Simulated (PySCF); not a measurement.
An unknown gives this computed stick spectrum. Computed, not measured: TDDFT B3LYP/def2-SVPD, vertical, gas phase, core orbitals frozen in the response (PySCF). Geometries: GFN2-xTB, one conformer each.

```json
{"state": "S1", "E (eV)": "4.57", "f": "0.082"}
{"state": "S2", "E (eV)": "4.67", "f": "0.0001"}
{"state": "S3", "E (eV)": "4.98", "f": "0.0043"}
{"state": "S4", "E (eV)": "5.44", "f": "0.0012"}
{"state": "S5", "E (eV)": "5.44", "f": "0.0001"}
{"state": "S6", "E (eV)": "5.66", "f": "0.112"}
{"state": "S7", "E (eV)": "5.80", "f": "0.0000"}
{"state": "S8", "E (eV)": "6.15", "f": "0.0018"}
```

Question: Which structure fits? All have the formula C5H6SSi.
A. `C#CC1=CC[SiH2]S1`
B. `C#CC#C[SiH2]SC`
C. `C#CC(C#C)S[SiH3]`
D. `C#CCC1=CS[SiH2]1`

Answer: A. Its S1 lies at 4.57 eV; the nearest of the others has S1 at 4.83 eV. S1 is HOMO→LUMO (93%). Löwdin shares by element: HOMO carbon 44% or more, sulfur 38% (atoms not listed hold the other 19%); LUMO carbon 75% or more (atoms not listed hold the other 25%). At the same level the other candidates give, for their lowest levels:
- `C#CCC1=CS[SiH2]1`: 4.14 eV (f 0.005); 4.55 eV (f 0.081); 4.85 eV (f 0.000); 5.40 eV (f 0.006); 5.90 eV (f 0.002); T1 3.36 eV; HOMO -6.01, LUMO -0.86 eV
- `C#CC(C#C)S[SiH3]`: 4.83 eV (f 0.011); 5.46 eV (f 0.011); 5.84 eV (f 0.002); 5.93 eV (f 0.029); 6.05 eV (f 0.007); T1 4.25 eV; HOMO -6.85, LUMO -0.94 eV
- `C#CC#C[SiH2]SC`: 4.19 eV (f 0.020); 4.36 eV (f 0.007); 4.45 eV (f 0.001); 4.60 eV (f 0.002); 4.70 eV (f 0.002); T1 3.59 eV; HOMO -6.68, LUMO -1.68 eV
Triplets come from the Tamm–Dancoff approximation.

Cost: 4 timed runs behind this (TDDFT B3LYP/def2-SVPD; inputs of 13 atoms) took 29 to 70 s of wall time each, on one thread of Arm Neoverse N1 or Arm Neoverse V2. The hosts were shared with other jobs.
